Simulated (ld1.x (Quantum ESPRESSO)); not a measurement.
Transferability test, TM potential for phosphorus

- Element: P (Z = 15)
- Generator: ld1.x (Quantum ESPRESSO) 7.5
- Type: norm-conserving Troullier–Martins (Kleinman–Bylander form)
- Functional: PBE
- Relativity: non-relativistic
- Frozen core: [He]
- Valence charge: 13
- Reference configuration: 2s2 2p6 3s1 3p4
- Partial waves: 2s (bound): rc 0.55 bohr; 2p (bound): rc 0.85 bohr; 3d channel at 0.1 Ry: rc 0.75 bohr
- Local potential: all-electron potential smoothed inside 0.50 bohr (lloc = -1)
- Core correction: Bessel-smoothed model core, default radius (core density twice the valence density)

Occupied shells without a wave of their own: 3p, 3s. They enter only through the test configuration that unscreens the potential, and ld1.x also counts them in the model core charge.

Energies are relative to the spin-unpolarised reference configuration 2s2 2p6 3s1 3p4; without spin polarisation the order of configurations can differ from experiment. The frozen-core shift is the all-electron ΔE with the core orbitals held at their reference shape minus the fully relaxed ΔE.

ld1.x takes every shell without a wave as core, so the model core holds the 3p, 3s electrons as well and exchange and correlation see them twice. This cancels in the reference configuration, but the file is broken for other ones, and its errors say nothing about a proper core correction.

```
valence configuration  charge  ΔE all-electron (eV)  error AE − PS (meV)  frozen-core shift (meV)
      2s2 2p6 3s2 3p3       0                -8.447                 +238                      0.0
      2s2 2p6 3s2 3p2      +1                 1.294                 +364                      0.0
      2s2 2p6 3s2 3p1      +2                20.454                 +342                      0.0
    2s2 2p6 3s2 3p2.5    +0.5                -4.667                 +315                      0.0
    2s2 2p6 3s2 3p3.3    -0.3                -9.757                 +182                      0.0
      2s2 2p6 3s2 3p0      +3                50.203                  +71                      0.0
      2s2 2p6 3s0 3p5       0                 8.575                 -286                      0.0
```

Time and hardware: the calculation behind this took 1.9 s of wall time on one thread (processor not recorded).
